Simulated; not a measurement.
Results of a calculation; reference values are marked as such.
All-electron atom: Pr2+ in [Xe] 4f3.

Level of theory: non-relativistic Kohn-Sham, PBEsol, spin-unpolarised, spherical densities, point nucleus; relativity is left out, which matters for an element this heavy (a radial shooting solver on a logarithmic mesh with Libxc functionals).

Energy parts (Ry):
total: -17839.8792
kinetic: 17833.5502
electron-nucleus: -42226.5103
Hartree: 6963.1156
exchange-correlation: -410.0347

Orbitals (lengths in bohr, moments of r in powers of bohr; r(max) is where P^2 peaks):
orbital  occ.  eigenvalue (Ry)   r(max)      <r^2>
1s          2        -2917.133  0.01706  0.0008859
2s          2        -455.9494  0.09378    0.01422
2p          6        -431.7925  0.07312    0.01062
3s          2        -98.81455   0.2636    0.09423
3p          6        -88.31054   0.2505    0.08894
3d         10        -68.73174   0.2015    0.07246
4s          2        -20.10176   0.6083     0.4830
4p          6        -16.15704   0.6176     0.5162
4d         10         -9.22226   0.6352     0.6113
5s          2         -3.50134    1.424      2.818
5p          6         -2.45880    1.564      3.589
4f          3         -1.20963   0.6739      1.506
5d          0         -1.01618    2.100      7.663
6s          0         -0.90658    3.541      16.70

The highest occupied level is 4f at -16.458 eV. Summed over all electrons, <r^2> = 43.41 bohr^2, which gives a Langevin (diamagnetic) susceptibility term of -34.4 x 10^-6 cm^3/mol. The density falls to 0.001 e/bohr^3 at r = 3.64 bohr. For comparison, the ionisation energy in NIST's Atomic Spectra Database is 21.624 eV (measured). In exact Kohn-Sham theory the highest level is minus the ionisation energy, but local and semilocal functionals leave it too shallow, through self-interaction and a potential that decays too fast; potentials with the right tail come closer.

Run on one thread of a shared host, so times are rough (Arm Neoverse V2): 0.11 s of CPU time, 0.11 s wall, 14 iterations on 2587 mesh points.

Beside tabulated values, note that spin-unpolarised runs miss the spin-polarisation part of the exchange energy of open shells.
